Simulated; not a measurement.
A set of 12 reactions (ligand exchange), with CCSD(T)/CBS values in kJ/mol:

| reaction | ΔE |
| --- | --- |
| `C=[CH][Ga]([CH3])[Cl]` + `N=C=O` → `[CH3][Ga]([Cl])[N]=C=O` + `C=C` | -84.2 |
| `C=N[AsH]C` + CH₃NH₂ → `CN[AsH]C` + `C=N` | 3.8 |
| `BN[SiH](O)F` + `CN[SiH2]O` → `CN([SiH2]O)[SiH](O)F` + `BN` | -16.4 |
| `[SiH3][Zn][GaH2]` + H–F → `[F][Zn][GaH2]` + SiH₄ | -78.1 |
| `C=[CH][Ga]([CH3])[Cl]` + H–F → `C=[CH][Ga]([CH3])[F]` + HCl | 36.1 |
| `O[SiH2][O][SnH3]` + CH₃SH → `C[S][SnH3]` + `O[SiH2]O` | -19.3 |
| `C=C(O)S[SiH3]` + `BO` → `BO[SiH3]` + `C=C(O)S` | -23.7 |
| `[OH][AlH][CH2][GaH2]` + HCl → `[OH][AlH][Cl]` + `[CH3][GaH2]` | -127.3 |
| `C=C[S][GeH3]` + `O[SiH](F)F` → `F[SiH](F)[O][GeH3]` + `C=CS` | 5.0 |
| `C[SiH](Cl)B[SiH3]` + `OC(F)(F)F` → `FC(F)(F)O[SiH3]` + `B[SiH](C)Cl` | -90.1 |
| `C=[CH][Ga]([CH3])[Cl]` + HCl → `[CH3][Ga]([Cl])[Cl]` + `C=C` | -117.1 |
| `CC[O][Sb]([SiH3])[N](C)C` + HCl → `CC[O][Sb]([SiH3])[Cl]` + `CNC` | -80.7 |

Calculated with an electronic-structure code (gas phase, PBE0-D4/def2-TZVP geometries, no zero-point term in ΔE). CBS: MP2 limit from def2 TZ/QZ plus the TZ coupled-cluster correction, frozen cores. This one scheme is used for every species. DFT in def2-TZVPP. B3LYP here is the variant with VWN-RPA as its local correlation; programs differ in this. def2 core potentials past Kr. For As, Ga, Ge, Sb, Sn outer-core shells are correlated without core-valence functions, which leaves a few kJ/mol of doubt a bond. Scalar relativity is left out up to krypton. Each species was taken in one conformer, which may not be the lowest. Close contacts that the SMILES don't draw, and that count in the energies: Ga···O 2.25 Å in `[OH][AlH][CH2][GaH2]`.

Task: Give the mean, mean absolute and largest difference (level minus CCSD(T)/CBS, kJ/mol) for: PBE-D4, B3LYP-D4, ωB97X-V, ωB97M-V, B2PLYP, B3LYP, HF/def2-TZVPP, MP2/def2-TZVPP, SCS-MP2/def2-TZVPP, CCSD(T)/def2-TZVPP, SCS-MP2/def2-QZVPP, HF/CBS(def2), MP2/CBS(def2), CCSD/CBS(def2). (An estimate is asked.)

Result: the program gave:
| level | mean | mean absolute | largest |
| --- | --- | --- | --- |
| PBE-D4 | 4.7 | 8.3 | 22.8 |
| B3LYP-D4 | -2.8 | 3.4 | -7.1 |
| ωB97X-V | -2.9 | 3.5 | -9.2 |
| ωB97M-V | -1.7 | 2.0 | -6.2 |
| B2PLYP | -4.7 | 6.3 | -10.0 |
| B3LYP | -6.3 | 8.6 | -20.7 |
| HF/def2-TZVPP | -15.2 | 19.0 | -33.0 |
| MP2/def2-TZVPP | 0.0 | 2.7 | 10.7 |
| SCS-MP2/def2-TZVPP | -3.2 | 5.2 | -11.6 |
| CCSD(T)/def2-TZVPP | 0.4 | 3.0 | 9.2 |
| SCS-MP2/def2-QZVPP | -4.0 | 5.1 | -12.7 |
| HF/CBS(def2) | -16.7 | 21.1 | -34.5 |
| MP2/CBS(def2) | -0.4 | 3.2 | -8.3 |
| CCSD/CBS(def2) | -2.2 | 2.8 | -4.9 |

The largest T1 diagnostic in the set is 0.018, for `N=C=O` (customary mark 0.02).

CCSD(T)/CBS is a level of theory with its own doubt, and the functionals carry their triple-zeta basis error, so these figures describe this set and don't rank the functionals.

Wall-clock times of runs on species here (2 to 22 atoms): PBE-D4/def2-TZVPP single point (41 runs), 0.2 to 8 s each on 2 to 4 threads, plus one NVIDIA H100 GPU for 3 of the runs; B97M-V/def2-TZVPP single point (39 runs), 0.45 to 16 s each on 2 to 4 threads, plus one NVIDIA H100 GPU for 2 of the runs; CCSD(T)/def2-QZVPP single point (11 runs), 0.75 s to 5.6 min each on 2 to 4 threads, plus one NVIDIA H100 GPU for one of the runs; PBE0-D4/def2-TZVP vibrational analysis (38 runs), 1.2 s to 4 min each on 2 to 4 threads, plus one NVIDIA H100 GPU for one of the runs. They ran on various AMD EPYC, Arm Neoverse and Intel Xeon processors (where recorded). Some hosts and some GPUs were shared, so the times are rough. The program was a development build.
